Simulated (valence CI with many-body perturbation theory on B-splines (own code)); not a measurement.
## E1 line list for Md19+

Computed by valence CI with perturbative core correlation (CI+MBPT): four valence electrons over a frozen Dirac-Fock core [Xe] 4f14 5d10, radial functions for each j: 7 s, 7 p, 7 d, 7 f, 4 g, 2 h, with the one-electron correlation potential Σ1, the two-electron term Σ2, the three-electron term Σ3, Breit, model QED; selected CI, second order for the rest, scaled by the run's own slope (own B-spline code, finite nucleus).

No measured spectrum was set against this ion. As an estimate, terms of the open shell hold to a few per cent of their energy, and close levels can change places; configurations with another count of f electrons can be misplaced by thousands of cm⁻¹.

Lines 51 to 100 of 570 in falling wavelength, among levels below 441310 cm⁻¹, chosen from the strongest by gf and those to the six lowest levels. Wavelengths and rates use the calculated energies, so an error of 2000 cm⁻¹ moves a line at 57.72 nm by 1.2 % and its rate by three times that or more. Electric multipoles are in the length gauge, E1 and E2 with the static RPA response of the core. Weak lines are less certain than strong ones. Lines between different terms over intervals too small for the method are left out, as are lines whose strength nearly cancels. Where a level lies close to another of its J and parity, the split of strength between their lines is uncertain. The highest levels of a list are the least certain.

Levels are named by their leading jj configuration (3d3/2^4 stands for four electrons in 3d with j = 3/2), which in mixed levels can hold well under half, so a name can repeat and another be missing. Letters in brackets count levels of one name in rising energy.

```csv
λ vac (nm),Upper,Lower,A (s⁻¹),S (a.u.) with core polarisation,S without
57.72,(5f5/2^3 5f7/2) J=4 [a],(5f5/2^2 5f7/2 6s) J=3 [b],5.32e+06,4.55e-03,6.64e-03
57.70,(5f5/2^2 5f7/2^2) J=8 [b],(5f5/2 5f7/2^2 6s) J=9,4.27e+06,6.89e-03,1.01e-02
57.59,(5f5/2^2 5f7/2^2) J=4 [e],(5f7/2^3 6s) J=4 [a],6.76e+06,5.73e-03,8.40e-03
57.56,(5f5/2^2 5f7/2 6s) J=6 [c],(5f5/2 5f7/2 6s^2) J=6,1.18e+07,1.44e-02,2.13e-02
57.52,(5f5/2^3 5f7/2) J=3 [b],(5f5/2^2 5f7/2 6s) J=2 [c],8.79e+06,5.78e-03,8.44e-03
57.49,(5f5/2^2 5f7/2^2) J=4 [b],(5f5/2 5f7/2^2 6s) J=4 [d],4.61e+06,3.89e-03,5.71e-03
57.47,(5f5/2^2 5f7/2 6s) J=4 [b],(5f5/2 5f7/2 6s^2) J=3,1.31e+06,1.10e-03,1.63e-03
57.45,(5f5/2^2 6s 6p1/2) J=2,(5f5/2 6s^2 6p1/2) J=2,1.96e+07,9.15e-03,1.31e-02
57.44,(5f5/2^3 5f7/2) J=6 [b],(5f5/2 5f7/2^2 6s) J=7 [b],3.15e+06,3.83e-03,5.61e-03
57.35,(5f5/2^2 5f7/2 6s) J=4 [b],(5f5/2 5f7/2 6s^2) J=4,1.78e+06,1.50e-03,2.20e-03
57.35,(5f5/2 5f7/2 6s 6p1/2) J=4 [e],(5f7/2 6s^2 6p1/2) J=4,1.28e+07,1.08e-02,1.55e-02
57.26,(5f5/2 5f7/2 6s 6p1/2) J=4 [d],(5f7/2 6s^2 6p1/2) J=3,1.31e+07,1.09e-02,1.58e-02
57.17,(5f5/2^3 5f7/2) J=8,(5f5/2^2 5f7/2 6s) J=7 [b],3.80e+06,5.96e-03,8.67e-03
57.07,(5f5/2^3 5f7/2) J=4 [a],(5f5/2^2 5f7/2 6s) J=4 [c],4.30e+06,3.55e-03,5.19e-03
56.98,(5f5/2 5f7/2 6s 6p1/2) J=3 [b],(5f7/2 6s^2 6p1/2) J=3,5.82e+06,3.72e-03,5.39e-03
56.95,(5f5/2^3 5f7/2) J=5 [b],(5f5/2^2 5f7/2 6s) J=5 [d],8.61e+06,8.64e-03,1.26e-02
56.81,(5f5/2 5f7/2 6s 6p1/2) J=3 [c],(5f7/2 6s^2 6p1/2) J=4,6.93e+06,4.39e-03,6.32e-03
56.80,(5f5/2^2 5f7/2 6s) J=5 [b],(5f5/2 5f7/2 6s^2) J=5,9.06e+05,9.01e-04,1.33e-03
56.68,(5f5/2 5f7/2^2 6s) J=4 [b],(5f7/2^2 6s^2) J=4,5.60e+06,4.53e-03,6.67e-03
56.36,(5f5/2^2 5f7/2^2) J=7 [b],(5f5/2 5f7/2^2 6s) J=6 [d],4.48e+06,5.93e-03,8.70e-03
56.25,(5f5/2^2 5f7/2 6s) J=4 [c],(5f5/2 5f7/2 6s^2) J=3,3.66e+06,2.90e-03,4.26e-03
56.19,(5f5/2^2 5f7/2^2) J=5 [b],(5f5/2 5f7/2^2 6s) J=6 [c],3.72e+06,3.58e-03,5.22e-03
56.10,(5f5/2^3 5f7/2) J=4 [b],(5f5/2 5f7/2^2 6s) J=5 [a],6.73e+06,5.28e-03,7.67e-03
55.87,(5f5/2^3 5f7/2) J=4 [a],(5f5/2^2 5f7/2 6s) J=4 [b],4.86e+06,3.76e-03,5.49e-03
55.78,(5f5/2 5f7/2^2 6s) J=2 [b],(5f5/2 5f7/2 6s^2) J=1,1.48e+07,6.36e-03,9.36e-03
55.77,(5f5/2^2 5f7/2 6s) J=1 [b],(5f5/2^2 6s^2) J=0,2.24e+06,5.75e-04,8.32e-04
55.64,(5f5/2^2 5f7/2^2) J=4 [b],(5f5/2 5f7/2^2 6s) J=5 [c],9.54e+06,7.30e-03,1.06e-02
55.64,(5f5/2^2 5f7/2 6s) J=3 [b],(5f5/2 5f7/2 6s^2) J=3,7.03e+06,4.19e-03,6.15e-03
55.47,(5f5/2^3 5f7/2) J=3 [a],(5f5/2^2 5f7/2 6s) J=4 [c],6.98e+06,4.12e-03,5.98e-03
55.40,(5f5/2^2 5f7/2 6s) J=4 [b],(5f5/2 5f7/2 6s^2) J=5,4.80e+05,3.62e-04,5.38e-04
55.30,(5f5/2^2 5f7/2^2) J=5 [b],(5f5/2 5f7/2^2 6s) J=4 [b],4.34e+06,3.98e-03,5.78e-03
55.29,(5f5/2^3 5f7/2) J=3 [b],(5f5/2^2 5f7/2 6s) J=3 [b],1.01e+07,5.89e-03,8.61e-03
55.12,(5f5/2^2 5f7/2 6s) J=5 [d],(5f5/2 5f7/2 6s^2) J=6,7.09e+06,6.45e-03,9.51e-03
54.93,(5f5/2 5f7/2^2 6s) J=7 [b],(5f7/2^2 6s^2) J=6,7.47e+06,9.16e-03,1.35e-02
54.91,(5f7/2^2 6s 6p1/2) J=1 [b],(6s^2 6p1/2^2) J=0,1.52e+07,3.73e-03,5.59e-03
54.85,(5f5/2^3 5f7/2) J=6 [b],(5f5/2 5f7/2^2 6s) J=5 [b],3.71e+06,3.92e-03,5.74e-03
54.84,(5f5/2^2 5f7/2 6s) J=6 [b],(5f5/2 5f7/2 6s^2) J=5,2.38e+06,2.52e-03,3.69e-03
54.57,(5f5/2^3 5f7/2) J=3 [b],(5f5/2^2 5f7/2 6s) J=2 [b],6.66e+06,3.74e-03,5.46e-03
54.56,(5f5/2^3 5f7/2) J=5 [b],(5f5/2^2 5f7/2 6s) J=6 [c],2.13e+07,1.88e-02,2.74e-02
54.39,(5f5/2^2 5f7/2 6s) J=3 [c],(5f5/2 5f7/2 6s^2) J=4,1.18e+06,6.55e-04,9.67e-04
54.37,(5f5/2^3 6s) J=3,(5f5/2^2 6s^2) J=2,3.09e+06,1.72e-03,2.52e-03
54.33,(5f5/2^2 5f7/2^2) J=5 [b],(5f5/2 5f7/2^2 6s) J=6 [b],3.95e+06,3.44e-03,5.02e-03
54.26,(5f5/2^2 5f7/2^2) J=7 [b],(5f5/2 5f7/2^2 6s) J=7 [b],6.14e+06,7.26e-03,1.06e-02
54.12,(5f5/2^2 5f7/2^2) J=4 [a],(5f5/2 5f7/2^2 6s) J=4 [a],5.37e+06,3.78e-03,5.52e-03
53.92,(5f5/2^3 5f7/2) J=4 [c],(5f5/2^2 5f7/2 6s) J=4 [d],2.33e+07,1.62e-02,2.36e-02
53.85,(5f7/2^3 6s) J=4 [b],(5f7/2 6s^2 6p1/2) J=4,8.95e+06,6.21e-03,9.35e-03
53.75,(5f5/2^3 5f7/2) J=8,(5f5/2^2 5f7/2 6s) J=8 [a],2.66e+06,3.47e-03,5.05e-03
53.62,(5f5/2^3 5f7/2) J=4 [a],(5f5/2^2 5f7/2 6s) J=3 [a],4.73e+06,3.24e-03,4.74e-03
53.54,(5f5/2^2 5f7/2 6s) J=2 [c],(5f5/2 5f7/2 6s^2) J=3,8.90e+06,3.37e-03,4.96e-03
53.53,(5f5/2^2 5f7/2 6s) J=1 [c],(5f5/2^2 6s^2) J=0,3.87e+06,8.79e-04,1.29e-03
```

Time and hardware: the run behind this took 6.8 min on one thread of Intel Xeon at 2.3 GHz. The host was shared with other jobs.
